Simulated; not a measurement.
`Cc1cc(C)on1` → `[CH2]` (triplet) + `Cc1ccon1` at 298.15 K and 1 bar (formal loss of a carbene).

Computed with an electronic-structure code on PBE0-D4/def2-TZVP structures; ΔE is electronic, products minus reactants. CBS: MP2 limit from def2 TZ/QZ plus the TZ coupled-cluster correction, frozen cores. This one scheme is used for every species. Triplets are unrestricted, without spin–orbit coupling.

```
          species  CCSD(T)/CBS energy (Eh)  H − E (kJ/mol)  S (J/(mol·K))
    `Cc1cc(C)on1`               -324.30337           319.5          340.3
`[CH2]` (triplet)                -39.09499            55.4          195.3
       `Cc1ccon1`               -285.03350           242.4          304.6
```

H − E and S are ideal-gas, rigid-rotor, harmonic terms from PBE0-D4/def2-TZVP, with the whole ground term of open shells counted as degenerate. 1 Eh = 2625.50 kJ/mol, R = 8.31446 J/(mol·K).

Question: By hand: ΔE, ΔH, ΔS and ΔG.

Answer: ΔE = (-39.09499) + (-285.03350) − (-324.30337) = 0.17488 Eh = 459.1 kJ/mol. Δ(H − E) = 55.4 + 242.4 − 319.5 = -21.7, so ΔH = 437.4 kJ/mol. ΔS = 195.3 + 304.6 − 340.3 = 159.6 J/(mol·K). ΔG = 437.4 − 298.15 × (159.6)/1000 = 389.8 kJ/mol.

Question: By hand: the equilibrium constant, and the temperature at which ΔG would vanish if ΔH and ΔS stayed fixed.

Answer: log₁₀ K = −ΔG/(RT ln 10) = -68.3. ΔG = 0 at ΔH/ΔS = 2741 K, far beyond where these terms or the molecules hold.

The number of gas molecules changes by +1, which sets the sign of ΔS. A doubt of 5 kJ/mol in ΔE shifts log₁₀ K by 0.9 here. A triplet takes part, so the spin changes. These are equilibria of isolated gas molecules and say nothing of rates. Largest T1 diagnostic: 0.015 (customary marks: 0.02 for closed shells, 0.045 for open ones).

Wall times of runs on species here (3 to 14 atoms): PBE0-D4/def2-TZVP relaxation (3 runs), 2.4 to 32 s each on 2 to 4 threads, plus one NVIDIA H100 GPU for one of the runs; PBE0-D4/def2-TZVP vibrational analysis (3 runs), 1.9 s to 2.7 min each on 2 to 4 threads, plus one NVIDIA H100 GPU for one of the runs. They ran on AMD EPYC 7R13 or Arm Neoverse V1. The hosts and some GPUs were shared, so the times are rough. The program was a development build.
